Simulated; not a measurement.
Problem. The mendelevium ion Md77+, 24 electrons, occupied as [Ar] 3d6. Method: Dirac Kohn-Sham, relativistic LDA (MacDonald-Vosko exchange, VWN5 correlation), spin-unpolarised, spherical densities, finite nucleus; open shells fill j = l - 1/2 first; Fermi nuclear charge, rms radius 5.89 fm (estimated from 0.836 A^(1/3) + 0.57 fm); computed with a radial shooting solver on a logarithmic mesh with Libxc functionals. Some entries of the table are withheld. Estimate them.

orbital  occ.  eigenvalue (hartree)  <1/r> (bohr^-1)
1s1/2       2                   (1)            145.5
2s1/2       2             -1251.991            37.81
2p1/2       2                   (2)            37.82
2p3/2       4                   (3)            25.45
3s1/2       2                   (4)            14.13
3p1/2       2             -458.3933            14.05
3p3/2       4             -400.7956            10.71
3d3/2       4             -382.9272            10.57
3d5/2       2             -371.4153            9.970

Solution. 
(1) 1s1/2 eigenvalue (hartree): -5539.897
(2) 2p1/2 eigenvalue (hartree): -1221.888
(3) 2p3/2 eigenvalue (hartree): -997.5034
(4) 3s1/2 eigenvalue (hartree): -471.0750

Cost: the calculation behind this took 0.06 s of wall time on one thread (processor not recorded).
